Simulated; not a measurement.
# Relaxing a trial structure of C5H5BrF2

The starting geometry of this gas-phase singlet was optimised with GFN2-xTB; its bonds are those of `C=C/C(=C\Br)C(F)F`.

```
atom    x (Å)    y (Å)    z (Å)
   C  -0.1129   2.1284   0.9689
   C   0.3122   1.0102   0.3890
   C  -0.5189  -0.1185   0.0144
   C  -0.0895  -1.1779  -0.6801
   C  -1.9738  -0.0777   0.4244
  Br   1.6755  -1.4124  -1.2665
   F  -2.6615   0.8308  -0.3132
   F  -2.5952  -1.2637   0.2270
   H   0.5767   2.9210   1.2010
   H  -1.1447   2.3120   1.2145
   H   1.3605   0.9017   0.1461
   H  -0.7356  -1.9974  -0.9525
   H  -2.1007   0.1884   1.4861
```

Q: Where would you expect an optimisation with PBE-D3(BJ)/def2-SVP to take it?

A: It keeps its bonds, and is `C=C/C(=C\Br)C(F)F`.

The energy falls by 0.10 eV over 9 steps:

```tsv
step	E − E(last) (eV)
1	0.101
2	0.013
3	0.005
4	0.004
5	0.002
6	0.001
7	0.000
8	0.000
9	0.000
```

Final geometry (Å):

```yaml
atoms:
  - { symbol: C, position_ang: [-0.1214, 2.1802, 0.9406] }
  - { symbol: C, position_ang: [0.3095, 1.0242, 0.3852] }
  - { symbol: C, position_ang: [-0.5239, -0.1118, 0.0025] }
  - { symbol: C, position_ang: [-0.0801, -1.2028, -0.6730] }
  - { symbol: C, position_ang: [-1.9809, -0.1051, 0.4314] }
  - { symbol: Br, position_ang: [1.6819, -1.4464, -1.2902] }
  - { symbol: F, position_ang: [-2.6490, 0.9323, -0.1717] }
  - { symbol: F, position_ang: [-2.6223, -1.2612, 0.0878] }
  - { symbol: H, position_ang: [0.5966, 2.9692, 1.2095] }
  - { symbol: H, position_ang: [-1.1862, 2.3901, 1.1212] }
  - { symbol: H, position_ang: [1.3871, 0.8922, 0.1916] }
  - { symbol: H, position_ang: [-0.7422, -2.0456, -0.9101] }
  - { symbol: H, position_ang: [-2.0772, 0.0297, 1.5342] }
```

No frequencies were run, so the end isn't proven a minimum. Run with an electronic-structure code, 11 s on 4 threads of Arm Neoverse V2 (shared host).
